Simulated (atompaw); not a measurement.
**An all-electron radial function and its pseudo partner (americium)**

Columns: radius, all-electron u(r) and pseudo u(r) of the 7p shell (level -7.43 eV) of americium in the configuration [Xe] 4f14 5d10 5f7 6s2 6p6 6d0 7s0.5 7p0; PBE, scalar-relativistic, PAW (atompaw) scheme, atompaw 4.2.0.5.

| r (bohr) | all-electron | pseudo |
| --- | --- | --- |
| 0.115 | 0.0714 | -0.0099 |
| 0.231 | -0.0983 | -0.0389 |
| 0.346 | -0.0309 | -0.0830 |
| 0.462 | 0.1092 | -0.1381 |
| 0.577 | 0.1535 | -0.1969 |
| 0.692 | 0.1041 | -0.2537 |
| 0.808 | 0.0084 | -0.3030 |
| 0.923 | -0.0906 | -0.3392 |
| 1.038 | -0.1715 | -0.3596 |
| 1.154 | -0.2262 | -0.3630 |
| 1.269 | -0.2532 | -0.3498 |
| 1.385 | -0.2562 | -0.3216 |
| 1.500 | -0.2397 | -0.2818 |
| 1.615 | -0.2084 | -0.2334 |
| 1.731 | -0.1660 | -0.1792 |
| 1.846 | -0.1169 | -0.1226 |
| 1.962 | -0.0629 | -0.0648 |
| 2.077 | -0.0075 | -0.0078 |
| 2.192 | 0.0482 | 0.0482 |
| 2.308 | 0.1032 | 0.1032 |
| 2.423 | 0.1557 | 0.1557 |
| 2.538 | 0.2055 | 0.2055 |
| 2.654 | 0.2524 | 0.2524 |
| 2.769 | 0.2955 | 0.2955 |
| 2.885 | 0.3350 | 0.3350 |
| 3.000 | 0.3705 | 0.3705 |

Task: How many radial nodes do the two functions have?

Result: The all-electron 7p function has n − l − 1 = 5 (the table is too coarse to show those close to the nucleus); the pseudo-wave has 1, since 1 lower shell of the same l stays in the valence.

Task: At about which radius was the pseudo-wave matched?

Result: 2.35 bohr. The columns agree to 0.0005 from 2.08 bohr on; several derivatives are matched, so the curves merge somewhat inside the radius.

Task: Is the pseudo-wave norm-conserving?

Result: No, it belongs to a PAW set: the norm inside the radius is not constrained, and the difference is carried by the augmentation charge.

Time and hardware: the atompaw run behind this took 13 s on one thread (processor not recorded).
